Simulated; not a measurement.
The nuclear charge of neutral californium is varied continuously with 98 electrons held in [Rn] 5f10 7s2. All-electron calculation, Dirac Kohn-Sham, PBEsol, spin-unpolarised, spherical densities, finite nucleus; open shells fill j = l - 1/2 first; Fermi nuclear charge, rms radius 5.84 fm (estimated from 0.836 A^(1/3) + 0.57 fm). Program: a radial shooting solver on a logarithmic mesh with Libxc functionals. By the Hellmann-Feynman theorem dE/dZ = E(electron-nucleus)/Z, the electronic potential at the nucleus (averaged over a nucleus of fixed radius).

| Z | E (hartree) | E(electron-nucleus)/Z (hartree) | HOMO | e(HOMO) (eV) | <r> HOMO (bohr) |
|---|---|---|---|---|---|
| 97.75 | -32847.1261 | -880.785 | 5f7/2 | -0.516 | 1.287 |
| 98 | -33067.8526 | -885.029 | 5f7/2 | -3.109 | 1.242 |
| 98.25 | -33289.6418 | -889.286 | 7s1/2 | -5.576 | 3.743 |
| 98.5 | -33512.4968 | -893.557 | 7s1/2 | -7.263 | 3.588 |
| 98.75 | -33736.4215 | -897.843 | 7s1/2 | -9.054 | 3.454 |
| 99 | -33961.4199 | -902.147 | 7s1/2 | -10.942 | 3.336 |

The central difference of E at Z = 98 is -885.031 hartree, to compare with the third column; the second derivative is -17 hartree.

Run times: 6 timed runs behind this took 0.27 to 0.39 s of wall time each (median 0.28 s), on one thread (processor not recorded).
